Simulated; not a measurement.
`[SiH3]C[CH2][GaH2]` + `N#CO` → `N#C[O][GaH2]` + `CC[SiH3]` at 400 K and 1 bar (ligand exchange at a Ga–C bond).

Isolated molecules relaxed with PBE0-D4/def2-TZVP; ΔE leaves out vibrations. CCSD(T)/CBS adds triple-zeta CCSD(T) − MP2 to the extrapolated MP2 energy (def2 sets, frozen cores). This one scheme is used for every species. For Ga outer-core shells are correlated without core-valence functions, which leaves a few kJ/mol of doubt a bond. Scalar relativity is left out up to krypton. One conformer a species, not always the lowest.

```
             species  CCSD(T)/CBS energy (Eh)  H − E (kJ/mol)  S (J/(mol·K))
`[SiH3]C[CH2][GaH2]`              -2294.51635           279.5          387.9
              `N#CO`               -168.48100            73.4          255.2
      `N#C[O][GaH2]`              -2093.04540            93.3          334.1
          `CC[SiH3]`               -369.99568           262.4          326.3
```

H − E and S are ideal-gas, rigid-rotor, harmonic terms from PBE0-D4/def2-TZVP, for one conformer and one mirror image of each species. 1 Eh = 2625.50 kJ/mol, R = 8.31446 J/(mol·K).

Task: By hand: ΔE, ΔH, ΔS and ΔG.

Result: ΔE = (-2093.04540) + (-369.99568) − (-2294.51635) − (-168.48100) = -0.04373 Eh = -114.8 kJ/mol. Δ(H − E) = 93.3 + 262.4 − 279.5 − 73.4 = 2.8, so ΔH = -112.0 kJ/mol. ΔS = 334.1 + 326.3 − 387.9 − 255.2 = 17.3 J/(mol·K). ΔG = -112.0 − 400 × (17.3)/1000 = -118.9 kJ/mol.

Task: By hand: the equilibrium constant, and the temperature at which ΔG would vanish if ΔH and ΔS stayed fixed.

Result: log₁₀ K = −ΔG/(RT ln 10) = 15.5. ΔH and −TΔS have one sign here, so there is no such temperature.

ΔH outweighs TΔS. A doubt of 5 kJ/mol in ΔE shifts log₁₀ K by 0.7 here. Other conformers and mirror images would add mixing entropy, several J/(mol·K) or more a flexible species. These are equilibria of isolated gas molecules and say nothing of rates. Largest T1 diagnostic: 0.015 (customary marks: 0.02 for closed shells, 0.045 for open ones).

Wall-clock times of runs on species here (4 to 13 atoms): PBE0-D4/def2-TZVP relaxation (4 runs), 15 to 65 s each; PBE0-D4/def2-TZVP vibrational analysis (4 runs), 22 s to 3.8 min each. They ran on 2 to 4 threads of various AMD EPYC and Arm Neoverse processors (where recorded). Some hosts were shared, so the times are rough. The program was a development build.
